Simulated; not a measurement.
One geometry of CH$_{5}$NO$_{2}$Si, SMILES `N[SiH2]OC=O`, several functionals.

```yaml
crystal:
  periodic: [false, false, false]
  atoms:
    - {symbol: N, position_ang: [-1.901755, 0.182790, 0.598850]}
    - {symbol: Si, position_ang: [-0.337321, -0.437092, 0.383712]}
    - {symbol: O, position_ang: [0.575930, 0.630612, -0.585886]}
    - {symbol: C, position_ang: [1.833658, 0.320331, -0.869810]}
    - {symbol: O, position_ang: [2.394063, -0.670810, -0.493085]}
    - {symbol: H, position_ang: [-2.088359, 0.936229, 1.239124]}
    - {symbol: H, position_ang: [-2.596214, 0.129057, -0.127293]}
    - {symbol: H, position_ang: [-0.430659, -1.718887, -0.342828]}
    - {symbol: H, position_ang: [0.328262, -0.513316, 1.699296]}
    - {symbol: H, position_ang: [2.305595, 1.089985, -1.499179]}
basis:
  gaussian: {orbitals: def2-TZVPP}
hamiltonian: {xc: r2scan, dispersion: d4}
output: {forces: true, orbitals: {seedname: orbitals}}
```

```sh
$ dft run in.yaml --threads 4 --pin off --events-out ev --progress --plain --max-ram 10444MiB
```

It prints (some lines left out):

```
Functional definition: r2SCAN
1220 factors; their error is unknown
mean field evaluation 1: about -14569.3300 eV, gradient 8.4e1 eV
mean field evaluation 2: about -14544.5271 eV, gradient 1.3e2 eV
mean field evaluation 4: about -14580.7480 eV, gradient 1.8e1 eV
mean field evaluation 8: about -14581.2939 eV, gradient 1.3e-1 eV
mean field evaluation 16: about -14581.2687 eV, gradient 5.2e-4 eV
mean field -14581.26870387 eV, -535.8517413284 hartree, gradient 5.0e-5 eV, S^2 0.000000; 0 other end points of the search recorded, 0 dependent functions left out
reference -14581.26871577 eV, -535.8517417658 hartree; 24, 24 occupied and 212, 212 virtual orbitals, 1220 factors
Total energy: -14581.31516329 eV, -535.8534486806 hartree
Atom 0 at    -1.901755     0.182790     0.598850 Å, force     0.020813    -0.034093     0.013317 eV/Å
Atom 1 at    -0.337321    -0.437092     0.383712 Å, force    -0.005766    -0.073273     0.044107 eV/Å
Atom 2 at     0.575930     0.630612    -0.585886 Å, force    -0.335670     0.158835     0.031224 eV/Å
Atom 3 at     1.833658     0.320331    -0.869810 Å, force     0.170050     0.242453    -0.206399 eV/Å
Atom 4 at     2.394063    -0.670810    -0.493085 Å, force     0.217980    -0.383037     0.145216 eV/Å
Atom 5 at    -2.088359     0.936229     1.239124 Å, force    -0.028268     0.017639    -0.006234 eV/Å
Atom 6 at    -2.596214     0.129057    -0.127293 Å, force    -0.024597     0.022473     0.002195 eV/Å
Atom 7 at    -0.430659    -1.718887    -0.342828 Å, force     0.004332     0.023662     0.016664 eV/Å
Atom 8 at     0.328262    -0.513316     1.699296 Å, force    -0.012266    -0.001650    -0.026562 eV/Å
Atom 9 at     2.305595     1.089985    -1.499179 Å, force    -0.006608     0.026990    -0.013529 eV/Å
Dipole moment:    -0.525791     0.403260    -0.042622 e Å
```

Hardware: 4 threads of an Intel Xeon 6975P-C on a shared host. Wall time 1.9 s, peak host memory 0.31 GiB.

The same input with `hamiltonian: {xc: {name: B2PLYP}}` and no forces (abridged; 2.4 s):

```
Functional definition: B2PLYP
mean field evaluation 16: about -14569.0204 eV, gradient 2.9e-4 eV
mean field -14569.02042342 eV, -535.4016253238 hartree, gradient 9.1e-6 eV, S^2 0.000000
9 core orbitals not correlated: weight in the atoms' cores, before any rotation towards them, 1.000 or more for the frozen orbitals, at most 0.000 for the correlated occupied ones
second order -31.48939192 eV of doubles, -0.00000000 eV of singles
Total energy: -14577.52272860 eV, -535.7140792764 hartree
```
